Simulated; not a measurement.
All-electron atom: Mg IV in [He] 2s1 2p6 (not the ground configuration).

Method: non-relativistic Kohn-Sham, B86b exchange with PBE correlation, spin-polarised, spherical densities, point nucleus; open shells are filled with parallel spins first; computed with a radial shooting solver on a logarithmic mesh with Libxc functionals.

Energy parts (eV):
| part | energy |
|---|---|
| total | -5307.879 |
| kinetic | 5299.946 |
| electron-nucleus | -12293.070 |
| Hartree | 2094.782 |
| exchange-correlation | -409.536 |

Orbitals (lengths in bohr, moments of r in powers of bohr; r(max) is where P^2 peaks):
| orbital | occ. | eigenvalue (eV) | <r^4> | <1/r> | r(max) |
|---|---|---|---|---|---|
| 1s up | 1 | -1314.375 | 0.001378 | 11.60 | 0.08528 |
| 1s down | 1 | -1312.983 | 0.001378 | 11.59 | 0.08534 |
| 2s up | 1 | -129.6653 | 0.5367 | 2.167 | 0.5394 |
| 2s down | 0 | -126.7176 | 0.5545 | 2.156 | 0.5405 |
| 2p up | 3 | -96.8603 | 0.5938 | 2.052 | 0.4670 |
| 2p down | 3 | -94.2214 | 0.6196 | 2.045 | 0.4664 |

The highest occupied level is 2p down at -94.221 eV. The configuration is held as typed, so some empty levels lie below it. Spin moment in Bohr magnetons: 1. Summed over all electrons, <r^2> = 3.735 bohr^2, which gives a Langevin (diamagnetic) susceptibility term of -2.96 x 10^-6 cm^3/mol. The spin density at the nucleus is 35.78 e/bohr^3 (1s 0.61, 2s 35.17), a Fermi contact field of 1.88e+03 T. The electron density at the nucleus is 1065 e/bohr^3.

Timing: the calculation behind this took 0.06 s of wall time on one thread (processor not recorded).
